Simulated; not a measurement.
Species: Ni3+. Configuration: [Ne] 3s1.75 3p6 3d7 4f0.25 (fractional occupations, a model configuration).

All-electron calculation, Dirac Kohn-Sham, PBE, spin-unpolarised, spherical densities, point nucleus; open shells fill j = l - 1/2 first. Program: a radial shooting solver on a logarithmic mesh with Libxc functionals.

Energy parts (hartree):
| part | energy |
|---|---|
| total | -1516.91916 |
| kinetic | 1541.54315 |
| electron-nucleus | -3605.00891 |
| Hartree | 608.54703 |
| exchange-correlation | -62.00043 |

Orbitals (lengths in bohr, moments of r in powers of bohr; r(90%) holds 90 % of the orbital's charge):
orbital,occ.,eigenvalue (hartree),<r^2>,<r>,r(90%),<r^4>,small-component weight
1s1/2,2,-303.4017,0.003935,0.05409,0.0966,0.00003983,1.02e-02
2s1/2,2,-37.72900,0.07072,0.2447,0.379,0.008717,1.91e-03
2p1/2,2,-33.12219,0.05582,0.2131,0.349,0.006336,1.89e-03
2p3/2,4,-32.47948,0.05739,0.2163,0.354,0.006662,1.86e-03
3s1/2,1.75,-5.68549,0.6201,0.7334,1.10,0.6183,4.28e-04
3p1/2,2,-4.27387,0.6784,0.7597,1.17,0.7939,3.85e-04
3p3/2,4,-4.19051,0.6950,0.7690,1.18,0.8330,3.78e-04
3d3/2,4,-1.87633,0.9713,0.8774,1.48,2.145,2.73e-04
3d5/2,3,-1.86610,0.9800,0.8814,1.48,2.183,2.71e-04
4f5/2,0.25,-0.36757,27.12,4.927,7.17,1091,1.14e-05
4f7/2,0,-0.36756,27.12,4.928,7.17,1091,1.14e-05

The highest occupied level is 4f5/2 at -10.002 eV. Summed over all electrons, <r^2> = 19.32 bohr^2, which gives a Langevin (diamagnetic) susceptibility term of -15.3 x 10^-6 cm^3/mol.

The calculation behind this took 0.15 s of wall time on one thread (processor not recorded).
